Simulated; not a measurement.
`F/C(Br)=C\[SiH3]` at its PBE0-D4/def2-TZVP geometry, where that method's forces vanish. Total charge 0; spin multiplicity 1.

```xyz
9

F     0.9143    1.6200   -0.8103
C     0.3622    0.5174   -1.2987
Br    0.4671    0.4786   -3.1705
C    -0.1798   -0.4069   -0.5269
Si   -0.2255   -0.2555    1.3318
H    -0.6037   -1.2704   -1.0234
H    -0.9452    0.9769    1.7423
H     1.1494   -0.2166    1.8922
H    -0.9389   -1.4435    1.8635
```

What forces (eV/Å) does ωB97M-V/def2-TZVPP give on these atoms? (Best estimate.)

The calculation gave: 
```
F1   0.126  0.255  0.140
C2  -0.202 -0.377  0.030
Br3  0.009  0.004 -0.100
C4   0.020  0.026 -0.090
Si5  0.006  0.035  0.204
H6   0.037  0.071  0.006
H7   0.084 -0.146 -0.055
H8  -0.162 -0.006 -0.072
H9   0.083  0.138 -0.063
```

Wall-clock time of a run on this molecule: PBE0-D4/def2-TZVP vibrational analysis, 2.6 min. It ran on 4 threads (processor not recorded). Development build of the program.
